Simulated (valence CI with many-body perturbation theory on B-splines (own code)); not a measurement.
**E1 transitions of Ts¹¹⁰⁺**

Method: valence CI with perturbative core correlation (CI+MBPT): five valence electrons over a frozen Dirac-Fock core [He], radial functions for each j: 11 s, 11 p, 10 d, 8 f, 5 g, 2 h, with the one-electron correlation potential Σ1 (screened to all orders), the two-electron term Σ2, the three-electron term Σ3, Breit, model QED; selected single and double excitations, second order for the rest, scaled by the run's own slope (own B-spline code, finite nucleus).

The last digits are not significant, and no measured levels were compared; by estimate large intervals hold to a few tenths of a per cent, small ones and those within an open d or f shell to about a per cent. Among the levels kept, up to 5200 cm⁻¹ of a level comes from second order outside the variational space, and about a tenth of that is noise between levels of different J, which matters for small intervals. The start configuration was taken from a lighter ion of the sequence.

Lines 151 to 200 of 600 in falling wavelength, among levels below 3016.8 Ry, chosen from the strongest by gf and those to the six lowest levels. Wavelengths and rates use the calculated energies. Electric multipoles are in the length gauge with retardation, E1 and E2 with the static RPA response of the core. Weak lines are less certain than strong ones. Lines between different terms over intervals too small for the method are left out, as are lines whose strength nearly cancels. The highest levels of a list are the least certain.

Levels are named by their leading jj configuration (3d3/2^4 stands for four electrons in 3d with j = 3/2), which in mixed levels can hold well under half, so a name can repeat and another be missing. Letters in brackets count levels of one name in rising energy.

```tsv
λ vac (nm)	Upper	Lower	A (s⁻¹)	S (a.u.)
1.237	(2s^2 2p1/2^2 7s) J=1/2	(2s^2 2p1/2^2 6p3/2) J=3/2	3.94e+13	7.35e-02
1.235	(2s^2 2p1/2 2p3/2 3d5/2) J=5/2 [b]	(2s^2 2p1/2 2p3/2 3p3/2) J=5/2 [a]	5.33e+11	2.97e-03
1.234	(2s^2 2p1/2 2p3/2 3d5/2) J=7/2 [b]	(2s^2 2p1/2 2p3/2 3p3/2) J=7/2	6.32e+11	4.68e-03
1.233	(2s^2 2p1/2 2p3/2 3d5/2) J=7/2 [b]	(2s^2 2p1/2 2p3/2 3p3/2) J=5/2 [a]	2.59e+10	1.92e-04
1.218	(2s 2p1/2^2 2p3/2 3d5/2) J=1/2	(2s 2p1/2^2 2p3/2 3p3/2) J=3/2 [a]	6.65e+11	1.19e-03
1.203	(2s^2 2p1/2 2p3/2 3d5/2) J=3/2 [b]	(2s^2 2p1/2 2p3/2 3p3/2) J=3/2 [a]	1.40e+12	4.82e-03
1.202	(2s^2 2p1/2 2p3/2 3d5/2) J=3/2 [b]	(2s^2 2p1/2 2p3/2 3p3/2) J=1/2 [a]	2.41e+11	8.26e-04
1.199	(2s^2 2p1/2 2p3/2 3d5/2) J=1/2	(2s^2 2p1/2 2p3/2 3p3/2) J=3/2 [a]	5.08e+11	8.65e-04
1.199	(2s^2 2p1/2 2p3/2 3d5/2) J=1/2	(2s^2 2p1/2 2p3/2 3p3/2) J=1/2 [a]	9.53e+11	1.62e-03
1.120	(2s 2p1/2^2 2p3/2 3d5/2) J=3/2 [b]	(2s 2p1/2^2 2p3/2 3p3/2) J=1/2 [a]	1.89e+11	5.25e-04
1.114	(2s 2p1/2^2 2p3/2 3d5/2) J=5/2 [b]	(2s 2p1/2^2 2p3/2 3p3/2) J=5/2 [a]	4.99e+10	2.04e-04
1.072	(2s 2p1/2^2 2p3/2 3d5/2) J=3/2 [b]	(2s 2p1/2^2 2p3/2 3p3/2) J=3/2 [a]	1.15e+11	2.80e-04
0.8302	(2s^2 2p1/2^2 7s) J=1/2	(2s^2 2p1/2^2 6p1/2) J=1/2	9.39e+12	5.30e-03
0.8156	(2s^2 2p1/2^2 7p1/2) J=1/2	(2s^2 2p1/2^2 6s) J=1/2	2.07e+13	1.11e-02
0.7374	(2s^2 2p1/2^2 6p1/2) J=1/2	(2s^2 2p1/2^2 5d3/2) J=3/2	5.85e+13	2.31e-02
0.7336	(2s^2 2p1/2^2 6s) J=1/2	(2s^2 2p1/2^2 5p3/2) J=3/2	8.83e+13	3.44e-02
0.6897	(2s^2 2p1/2^2 4d3/2) J=3/2	(2s^2 2p1/2^2 4p1/2) J=1/2	5.74e+13	3.72e-02
0.6889	(2s^2 2p1/2^2 4p3/2) J=3/2	(2s^2 2p1/2^2 4s) J=1/2	6.28e+13	4.06e-02
0.6217	(2s^2 2p1/2^2 6p3/2) J=3/2	(2s^2 2p1/2^2 5d5/2) J=5/2	2.38e+13	1.13e-02
0.6205	(2s^2 2p1/2^2 6d3/2) J=3/2	(2s^2 2p1/2^2 5f5/2) J=5/2	1.13e+13	5.31e-03
0.6129	(2s^2 2p1/2^2 6d5/2) J=5/2	(2s^2 2p1/2^2 5f7/2) J=7/2	8.00e+12	5.46e-03
0.6126	(2s^2 2p1/2^2 6f5/2) J=5/2	(2s^2 2p1/2^2 5g7/2) J=7/2	2.45e+12	1.66e-03
0.6115	(2s^2 2p1/2^2 6f7/2) J=7/2	(2s^2 2p1/2^2 5g9/2) J=9/2	2.11e+12	1.91e-03
0.6034	(2s^2 2p1/2^2 6h9/2) J=9/2	(2s^2 2p1/2^2 5g9/2) J=9/2	5.44e+12	5.90e-03
0.5984	(2s^2 2p1/2^2 6h11/2) J=11/2	(2s^2 2p1/2^2 5g9/2) J=9/2	2.49e+14	3.16e-01
0.5976	(2s^2 2p1/2^2 6g7/2) J=7/2	(2s^2 2p1/2^2 5f7/2) J=7/2	6.04e+12	5.09e-03
0.5903	(2s^2 2p1/2^2 6h9/2) J=9/2	(2s^2 2p1/2^2 5g7/2) J=7/2	2.49e+14	2.53e-01
0.5901	(2s^2 2p1/2^2 6g9/2) J=9/2	(2s^2 2p1/2^2 5f7/2) J=7/2	1.68e+14	1.71e-01
0.5900	(2s^2 2p1/2^2 6d5/2) J=5/2	(2s^2 2p1/2^2 5f5/2) J=5/2	3.11e+11	1.89e-04
0.5865	(2s^2 2p1/2^2 6f5/2) J=5/2	(2s^2 2p1/2^2 5d5/2) J=5/2	7.37e+12	4.40e-03
0.5758	(2s^2 2p1/2^2 6g7/2) J=7/2	(2s^2 2p1/2^2 5f5/2) J=5/2	1.65e+14	1.24e-01
0.5732	(2s^2 2p1/2^2 6f7/2) J=7/2	(2s^2 2p1/2^2 5d5/2) J=5/2	1.08e+14	8.01e-02
0.5708	(2s^2 2p1/2^2 6p3/2) J=3/2	(2s^2 2p1/2^2 5d3/2) J=3/2	1.76e+12	6.47e-04
0.5642	(2s 2p1/2^2 2p3/2 3d3/2) J=5/2 [b]	(2s^2 2p1/2^2 5d5/2) J=5/2	2.72e+11	1.45e-04
0.5606	(2s^2 2p1/2^2 6d3/2) J=3/2	(2s^2 2p1/2^2 5p3/2) J=3/2	1.26e+13	4.37e-03
0.5410	(2s^2 2p1/2^2 6f5/2) J=5/2	(2s^2 2p1/2^2 5d3/2) J=3/2	9.40e+13	4.41e-02
0.5356	(2s^2 2p1/2^2 6d5/2) J=5/2	(2s^2 2p1/2^2 5p3/2) J=3/2	5.80e+13	2.64e-02
0.5220	(2s 2p1/2^2 2p3/2 3d3/2) J=5/2 [b]	(2s^2 2p1/2^2 5d3/2) J=3/2	3.42e+12	1.44e-03
0.4850	(2s^2 2p1/2^2 6s) J=1/2	(2s^2 2p1/2^2 5p1/2) J=1/2	2.08e+13	2.34e-03
0.4763	(2s^2 2p1/2^2 6p1/2) J=1/2	(2s^2 2p1/2^2 5s) J=1/2	5.43e+13	5.79e-03
0.4028	(2s^2 2p1/2^2 6d3/2) J=3/2	(2s^2 2p1/2^2 5p1/2) J=1/2	9.32e+12	1.20e-03
0.4008	(2s^2 2p1/2^2 6p3/2) J=3/2	(2s^2 2p1/2^2 5s) J=1/2	1.36e+12	1.73e-04
0.3942	(2s^2 2p1/2^2 5p1/2) J=1/2	(2s^2 2p1/2^2 4d3/2) J=3/2	1.29e+14	7.80e-03
0.3905	(2s^2 2p1/2^2 5s) J=1/2	(2s^2 2p1/2^2 4p3/2) J=3/2	2.29e+14	1.35e-02
0.3893	(2s^2 2p1/2^2 7p1/2) J=1/2	(2s^2 2p1/2^2 5d3/2) J=3/2	2.80e+13	1.63e-03
0.3874	(2s^2 2p1/2^2 7s) J=1/2	(2s^2 2p1/2^2 5p3/2) J=3/2	4.32e+13	2.48e-03
0.3377	(2s^2 2p1/2^2 5p3/2) J=3/2	(2s^2 2p1/2^2 4d5/2) J=5/2	4.88e+13	3.71e-03
0.3372	(2s^2 2p1/2^2 5d3/2) J=3/2	(2s^2 2p1/2^2 4f5/2) J=5/2	1.56e+13	1.18e-03
0.3348	(2s^2 2p1/2^2 5d5/2) J=5/2	(2s^2 2p1/2^2 4f7/2) J=7/2	1.07e+13	1.19e-03
0.3323	(2s^2 2p1/2 2p3/2 3p3/2) J=5/2 [a]	(2s 2p1/2^2 2p3/2 3p1/2) J=3/2 [a]	4.67e+11	5.07e-05
```

Timing: the run behind this took 62 s on one thread of Intel Xeon Platinum 8488C (Sapphire Rapids). The host was shared, so the time is rough.
